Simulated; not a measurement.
`[AlH2][SiH2][GeH3]` + `BCO` → `BCO[SiH2][AlH2]` + GeH₄  (cleavage of the Si–Ge bond)

Calculated with an electronic-structure code (gas phase, PBE0-D4/def2-TZVP geometries, no zero-point term in ΔE). CCSD(T)/CBS adds triple-zeta CCSD(T) − MP2 to the extrapolated MP2 energy (def2 sets, frozen cores). Functionals use def2-TZVPP. For Ge outer-core shells are correlated without core-valence functions, which leaves a few kJ/mol of doubt a bond. Scalar relativity is left out up to krypton. Each species was taken in one conformer, which may not be the lowest. Close contacts that the SMILES don't draw, and that count in the energies: O···B 1.68 Å in `BCO`.

```tsv
level	ΔE (kcal/mol)	difference from CCSD(T)/CBS
r2SCAN-D4	-8.4	1.5
PBE0-D4	-6.8	3.1
B2PLYP	-11.5	-1.6
r2SCAN	-8.2	1.7
HF/def2-TZVPP	-21.8	-11.9
MP2/def2-TZVPP	-9.2	0.7
CCSD(T)/def2-TZVPP	-9.4	0.5
MP2/def2-QZVPP	-9.8	0.1
MP2/CBS(def2)	-9.8	0.1
CCSD/CBS(def2)	-11.7	-1.8
CCSD(T)/CBS	-9.9	0
```

Largest T1 diagnostic among the species: 0.012.

From PBE to PBE0 (25 % exact exchange), in def2-TZVPP and without D4, ΔE moves by −2.0 kcal/mol. In def2-TZVPP, CCSD(T) changes the Hartree–Fock value by +12.4 kcal/mol (the triples alone add +1.7 kcal/mol) and MP2 changes it by +12.6 kcal/mol.

CCSD(T)/CBS has its own doubt, a few kJ/mol and more with outer-core shells, so smaller differences from it don't rank the levels.

Wall-clock times of runs on species here (5 to 13 atoms): PBE0-D4/def2-TZVPP single point (4 runs), 0.7 to 4.1 s each; CCSD(T)/def2-TZVPP single point (4 runs), 2.8 s to 3.8 min each. They ran on 2 to 4 threads of Arm Neoverse V1 or Arm Neoverse V2 (where recorded). Some hosts were shared, so the times are rough. The program was a development build.
